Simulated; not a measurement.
Consider the ligand exchange at the Si–C bond: `C[SiH2]C(C)O` + `CC=N` → `C/C=N\[SiH2]C` + `CCO`.

Computed with an electronic-structure code on PBE0-D4/def2-TZVP structures; ΔE is electronic, products minus reactants. CBS: MP2 limit from def2 TZ/QZ plus the TZ coupled-cluster correction, frozen cores. DFT in def2-TZVPP. B3LYP here is the variant with VWN-RPA as its local correlation; programs differ in this. One conformer a species, not always the lowest.

| level | ΔE (kJ/mol) | difference from CCSD(T)/CBS |
| --- | --- | --- |
| revPBE-D4 | -51.5 | 4.0 |
| r2SCAN-D4 | -57.9 | -2.4 |
| B3LYP-D4 | -60.6 | -5.1 |
| r2SCANh-D4 | -58.7 | -3.2 |
| BHLYP-D4 | -65.2 | -9.7 |
| PBE0 | -56.3 | -0.8 |
| B3LYP | -62.5 | -7.0 |
| HF/def2-TZVPP | -72.9 | -17.4 |
| CCSD(T)/def2-TZVPP | -54.6 | 0.9 |
| CCSD/CBS(def2) | -57.4 | -1.9 |
| CCSD(T)/CBS | -55.5 | 0 |

Question: What do rigid-rotor, harmonic-oscillator terms from PBE0-D4/def2-TZVP frequencies (298.15 K, 1 bar) make of the CCSD(T)/CBS value? (Best estimate.)

Answer: Computed: ΔZPE = +1.3 kJ/mol, ΔH = -54.4 kJ/mol, ΔS = 4 J/(mol·K), ΔG = -55.6 kJ/mol. Modes under 50 cm⁻¹ make the entropy rough.

Largest T1 diagnostic among the species: 0.012.

At CCSD(T), def2-SVP lies +6.4 kJ/mol from the extrapolated value and def2-TZVPP +0.9 kJ/mol. From PBE to PBE0 (25 % exact exchange), in def2-TZVPP and without D4, ΔE moves by −3.3 kJ/mol.

CCSD(T)/CBS has its own doubt, a few kJ/mol and more with outer-core shells, so smaller differences from it don't rank the levels.

Wall-clock times of runs on species here (8 to 15 atoms): revPBE-D4/def2-TZVPP single point (4 runs), 0.85 to 2.9 s each; BHLYP-D4/def2-TZVPP single point (4 runs), 1.1 to 4.5 s each; CCSD(T)/def2-SVP single point (4 runs), 0.8 to 11 s each; CCSD(T)/def2-TZVPP single point (4 runs), 12 s to 18 min each. They ran on 2 to 4 threads of Arm Neoverse V1 (where recorded). Some hosts were shared, and the program was a development build.
